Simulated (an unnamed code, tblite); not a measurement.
Forces on SiC₄ at its r2SCAN-D4/def2-SVP geometry. The state is a singlet with charge 0.

The xTB rows come from tblite. Another isomer (singlet) lies 0.62 eV lower at PBE0-D4/def2-TZVP; other spin states weren't run for this one.

GFN1-xTB (tblite), largest force 1.54 eV/Å:

```xyz
5
positions Å, forces eV/Å
Si   -0.265   -0.570    1.022   -0.246   -0.529    0.949
C     1.700   -0.467    0.236   -1.443    0.458   -0.303
C     0.809    0.134   -0.475    0.800    0.005   -0.259
C    -0.523    0.480   -0.627   -0.623    0.375   -0.423
C    -1.721    0.422   -0.156    1.512   -0.309    0.036
```

GFN2-xTB (tblite), largest force 2.05 eV/Å:

```
Si -0.454 -0.976 1.750
C -0.576 0.155 -0.076
C 0.230 0.482 -0.865
C 0.220 0.484 -0.866
C 0.581 -0.145 0.057
```

PBE-D4/def2-TZVP (unnamed code), largest force 0.20 eV/Å:

```
Si -0.044 -0.094 0.169
C 0.023 -0.007 0.004
C 0.004 0.052 -0.088
C 0.040 0.043 -0.084
C -0.023 0.005 -0.002
```

Wall times with 5 atoms in the input: PBE-D4/def2-TZVP single point in the unnamed code, 0.7 s on 4 threads, on Intel Xeon 6975P-C. Time covers all that its run computed. The hosts were shared with other jobs. The unnamed code was a development build.
